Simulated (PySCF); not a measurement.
In(F)2(Cl)(SH2) (ClF2H2InS), SMILES S.[F][In]([F])[Cl] (of its parts, which are bonded in the computed structure), neutral, multiplicity 1. Atoms are numbered in the order given.

```xyz
7

In     0.2965    -0.1999     0.0000
F      1.1420     0.5000     1.6283
F      1.1420     0.5000    -1.6283
Cl    -0.9051    -2.1843     0.0000
S     -1.1908     2.0696     0.0000
H     -0.3226     2.4073    -0.9867
H     -0.3226     2.4073     0.9867
```
Charge 0, spin multiplicity 1.

Geometry: PBE0-D3(BJ)/def2-SVP. The structure was generated by enumeration; whether it is a known compound was not checked. The def2 effective core potentials stand for the cores of In; spin–orbit coupling is left out.

Level of theory: PBE0-D3(BJ)/def2-SVP (PySCF 2.14.0).

Frequencies are harmonic and unscaled.

| mode | ν (cm⁻¹) | IR (km/mol) | Raman (Å⁴/amu) | depolarisation | moving atoms (share of kinetic energy) |
|---|---|---|---|---|---|
| 1 | 24 | 0.1 | 0.7 | 0.75 | F 53 %, S 21 %, In 12 %, H 12 % |
| 2 | 57 | 1.5 | 1.9 | 0.70 | S 38 %, Cl 37 %, In 14 %, F 8 % |
| 3 | 100 | 8.3 | 1.3 | 0.75 | F 53 %, Cl 31 %, In 14 % |
| 4 | 125 | 47.3 | 0.9 | 0.74 | F 81 %, In 9 % |
| 5 | 147 | 66.0 | 0.4 | 0.51 | F 68 %, In 22 % |
| 6 | 198 | 13.3 | 1.6 | 0.11 | S 72 %, In 21 % |
| 7 | 223 | 30.7 | 0.2 | 0.75 | H 90 % |
| 8 | 379 | 44.2 | 10.6 | 0.24 | Cl 77 %, In 17 % |
| 9 | 458 | 59.3 | 9.3 | 0.41 | H 86 % |
| 10 | 486 | 4.8 | 5.6 | 0.75 | H 91 % |
| 11 | 597 | 41.8 | 8.9 | 0.02 | F 87 %, In 11 % |
| 12 | 614 | 60.1 | 2.7 | 0.75 | F 78 %, In 18 % |
| 13 | 1192 | 0.3 | 14.0 | 0.74 | H 97 % |
| 14 | 2668 | 25.1 | 91.9 | 0.06 | H 97 % |
| 15 | 2690 | 30.2 | 54.7 | 0.75 | H 97 % |
